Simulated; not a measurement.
Species: Lr IV. Configuration: [Rn] 5f14 (the NIST ground configuration).

All-electron calculation, scalar-relativistic Kohn-Sham, LDA (Slater exchange, Perdew-Wang correlation), spin-polarised, spherical densities, point nucleus. Program: a radial shooting solver on a logarithmic mesh with Libxc functionals.

Energy parts (eV):
total: -1021233.31
kinetic: 1279117.77
electron-nucleus: -2655711.83
Hartree: 370716.38
exchange-correlation: -15355.63

Orbitals (lengths in bohr, moments of r in powers of bohr; r(max) is where P^2 peaks; r(90%) holds 90 % of the orbital's charge):
orbital	occ.	eigenvalue (eV)	r(90%)	<1/r>	r(max)	<r>
1s	2	-154264.6	0.0214	154.7	0.006458	0.01138
2s	2	-30204.98	0.0752	36.44	0.04004	0.04778
2p	6	-23848.05	0.0761	27.98	0.03567	0.04635
3s	2	-7907.503	0.182	13.21	0.1145	0.1239
3p	6	-6189.624	0.197	10.89	0.1206	0.1312
3d	10	-4972.886	0.186	9.951	0.09920	0.1202
4s	2	-2159.546	0.379	5.787	0.2539	0.2655
4p	6	-1602.340	0.421	4.885	0.2779	0.2919
4d	10	-1138.933	0.444	4.400	0.2803	0.3014
4f	14	-679.0569	0.443	4.059	0.2383	0.2898
5s	2	-525.9533	0.752	2.700	0.5129	0.5339
5p	6	-345.2097	0.866	2.263	0.5787	0.6102
5d	10	-183.9780	1.02	1.905	0.6430	0.7020
6s	2	-97.4088	1.66	1.143	1.068	1.168
6p	6	-55.7683	2.14	0.8697	1.312	1.485
5f	14	-37.8281	1.56	1.352	0.7632	0.9827

The highest occupied level is 5f at -37.828 eV. The density falls to 0.001 e/bohr^3 at r = 3.21 bohr. For comparison, the ionisation energy in NIST's Atomic Spectra Database is 43.6 eV (semi-empirical). In exact Kohn-Sham theory the highest level is minus the ionisation energy, but local and semilocal functionals leave it too shallow, through self-interaction and a potential that decays too fast; potentials with the right tail come closer.

Beside tabulated values, note that scalar-relativistic runs lack spin-orbit coupling.

The calculation behind this took 0.33 s (wall time) on one thread (processor not recorded).
